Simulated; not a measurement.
The gradient vanishes at this geometry of disiloxane.

```xyz
9

Si     1.6034    -0.0360     0.0000
O      0.0000    -0.5999     0.0000
Si    -1.6035    -0.0362     0.0000
H      3.0573     0.4277     0.0000
H      2.0184    -1.4760     0.0000
H      1.1265     1.3846     0.0000
H     -3.0573     0.4274     0.0000
H     -2.0182    -1.4761     0.0000
H     -1.1266     1.3845     0.0000
```
Charge 0, spin multiplicity 1.

Problem. A frequency calculation with frozen-core MP2/def2-TZVP, restricted follows. What does it show?

Solution. Saddle of order 3, 1254i, 1128i, 213i cm⁻¹. Vibrational wavenumbers (cm⁻¹): 1254i, 1128i, 213i, 159, 215, 524, 744, 886, 891, 896, 899, 1184, 1201, 1374, 1390, 1987, 1999, 2137, 2156, 2171, 2190. The 1254i mode moves mainly the six hydrogens, out of the molecular plane. Stepping along it and relaxing lowers the energy by 6.13 eV: the bonds are kept (that point against this one: O–Si 1.64 against 1.70 Å; H–Si 1.47/1.48 against 1.50/1.53 Å; sorted bond angles differing by up to 68°), and the point group is then Cs (minimum). The drop is so large because both silicon atoms are planar four-coordinate at the saddle and become tetrahedral on relaxing.
